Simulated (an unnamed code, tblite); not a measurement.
Removing and adding an electron: C10H12CuF6O6 (relaxed from a model of cis-Cu(H2O)2(tfac)2, whose bonding it doesn't keep). Total charge 0; doublet. Geometry: PBE-D4/def2-SVP. The unnamed code, gas phase; energy differences of separate SCF runs; the oxidised species is a triplet (the singlet lies 0.56 eV higher at PBE0-D4/def2-TZVP); the reduced species is a singlet (the triplet lies 0.63 eV higher at PBE0-D4/def2-TZVP).

```xyz
35

Cu    0.451   -0.671    0.865
O    -0.238    1.687    2.981
H    -0.963    1.035    2.838
H    -0.063    1.963    2.044
O     1.322   -0.365    2.700
H     0.835    0.498    2.974
H     2.234   -0.098    2.473
O     0.477    1.482    0.375
C     1.147    1.929   -0.605
C     0.858    3.345   -1.056
C     2.165    1.188   -1.280
C     2.648   -0.058   -0.864
C     3.853   -0.665   -1.621
F     4.894   -0.825   -0.774
F     4.273    0.107   -2.648
F     3.528   -1.874   -2.117
O     2.266   -0.804    0.099
H     1.097    4.046   -0.229
H    -0.228    3.449   -1.255
H     1.429    3.643   -1.954
H     2.659    1.653   -2.141
O    -1.322   -0.558    1.736
C    -2.436   -0.923    1.215
C    -3.662   -0.663    2.056
C    -2.576   -1.523   -0.059
C    -1.499   -1.767   -0.928
C    -1.792   -2.395   -2.311
F    -1.443   -1.532   -3.287
F    -3.100   -2.701   -2.475
F    -1.078   -3.525   -2.470
O    -0.266   -1.529   -0.751
H    -3.771    0.430    2.217
H    -3.529   -1.123    3.056
H    -4.587   -1.050    1.592
H    -3.581   -1.804   -0.394
```

The xTB rows come from tblite. Correlated methods freeze 31 core orbitals. Single mean-field runs in def2-TZVP are fitted with def2-universal-jkfit. HOMO above LUMO, or a gap near zero within one spin, warns that the state may not be the lowest or that an electron is smeared out. In the doublet geometry the species has come apart into loosely held pieces. No other spin state of charge 0 was run. In the triplet geometry the species has come apart into loosely held pieces. The order of the spin states hangs on the level: the singlet lies 0.10 eV below the triplet at PBE-D4/def2-TZVP, but 0.56 eV above it at PBE0-D4/def2-TZVP. The singlet is doubtful at PBE0-D4/def2-TZVP (restricted singlet with a triplet 0.56 eV lower at the same geometry). In the singlet geometry the species has come apart into loosely held pieces.

```tsv
level	−HOMO (eV)	vertical IE (eV)	−LUMO (eV)	vertical EA (eV)	HOMO–LUMO gap (eV)	IE − EA (eV)	remarks
GFN1-xTB	–	13.42	–	7.68	–	5.74	–
GFN2-xTB	–	13.48	–	7.35	–	6.13	–
PBE-D4/def2-TZVP	5.70	8.13	4.76	1.94	0.95	6.19	HOMO above zero (-1 singlet), gap within one spin near zero (+1 triplet), restricted, untested (-1 singlet)
PBE0-D4/def2-TZVP	7.21	8.75	3.24	1.60	3.97	7.15	–
PBE-QIDH/def2-TZVP	–	9.10	–	1.69	–	7.40	spin-contaminated (⟨S²⟩ 2.13) (+1 triplet), test for broken spin undecided (-1 singlet)
```

Relaxing the oxidised species (PBE-D4/def2-SVP) changes its energy by -0.39 eV at PBE-D4/def2-TZVP, so the adiabatic ionisation energy to this nearest minimum is 7.73 eV. At PBE0-D4/def2-TZVP it is 8.45 eV.     A HOMO above zero means that the electron is unbound at that level or that self-interaction error raises the level; the energy of removing that electron tells which. HOMO and LUMO are the levels of the spin that leaves or enters (xTB has no such levels and no spin-polarisation term). Other spin states of the ions may lie lower, which would lower the ionisation energy or raise the affinity. Raw xTB energy differences between charge states are shifted by several eV; the methods need an empirical correction for them. Sets without diffuse functions give affinities that are too small.

Cost: timed runs behind this (inputs of 35 atoms), on AMD EPYC 7R13, plus one NVIDIA H100 GPU for 10 of the runs. For example: PBE-D4/def2-TZVP single point in the unnamed code (4 runs), 7.5 to 17 s each on one NVIDIA H100 GPU, with 2 threads; PBE0-D4/def2-TZVP single point in the unnamed code (3 runs), 7.5 to 20 s each on one NVIDIA H100 GPU, with 2 threads. Each time covers all that its run computed. The hosts and some GPUs were shared with other jobs. The unnamed code was a development build.
